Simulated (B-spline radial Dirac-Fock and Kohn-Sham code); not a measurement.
## Form factor and incoherent scattering function of Th¹⁴⁺

System: Th¹⁴⁺, 1s2 2s2 2p6 3s2 3p6 3d10 4s2 4p6 4d10 4f14 5s2 5p6 5d8.

The run's input, task.json:

```json
{"items": [{
  "Z": 90,
  "q": 14,
  "cfg": [[1, 0, 2], [2, 0, 2], [2, 1, 6], [3, 0, 2], [3, 1, 6], [3, 2, 10], [4, 0, 2], [4, 1, 6], [4, 2, 10], [4, 3, 14], [5, 0, 2], [5, 1, 6], [5, 2, 8]],
  "A": 232,
  "rrms": 5.7848,
  "do": ["scatter"],
  "s": [0.0, 0.04, 0.05, 0.06, 0.08, 0.11, 0.14, 0.17, 0.22, 0.29, 0.37, 0.48, 0.61, 0.79, 1.01, 1.3, 1.67, 2.14, 2.75, 3.54, 4.55, 5.84, 7.51],
  "pz": [0, 0.1, 0.2, 0.3, 0.4, 0.5, 0.6, 0.8, 1.0, 1.2, 1.4, 1.6, 1.8, 2.0, 2.5, 3.0, 4.0, 5.0, 7.0, 10.0, 15.0, 20.0, 30.0, 40.0, 60.0, 100.0],
  "hv_scatter": [1000, 5000, 17479.3, 30000, 100000, 200000, 500000, 1000000]
}]}
```

Run with: `python xray_run.py task.json out`

Level of theory: configuration-average Dirac-Fock orbitals; a B-spline atomic structure program. f₀ is the Fourier transform of the spherical electron density, S the Waller-Hartree incoherent function, and s = sin θ/λ.

```
s (Å⁻¹)      f₀       S
      0  76.000   0.000
   0.04  75.797   0.173
   0.05  75.684   0.269
   0.06  75.546   0.386
   0.08  75.196   0.680
   0.11  74.496   1.258
   0.14  73.595   1.984
   0.17  72.512   2.832
   0.22  70.353   4.448
   0.29  66.760   6.948
   0.37  62.179   9.886
   0.48  55.745  13.805
   0.61  48.801  18.202
   0.79  41.092  23.858
   1.01  34.142  29.708
    1.3  27.235  35.612
   1.67  20.796  41.562
   2.14  16.033  47.869
   2.75  12.951  54.305
   3.54   9.970  59.808
   4.55   6.969  64.102
   5.84   5.112  67.593
   7.51   4.064  70.385
```

f₀ starts at the number of electrons, 76, and has fallen to half at s ≈ 0.89 Å⁻¹. The sum of ⟨r²⟩ over the electrons is 17.24 bohr².

Values without a named source are computed, but for edge energies of neutral atoms, which are taken from tables.
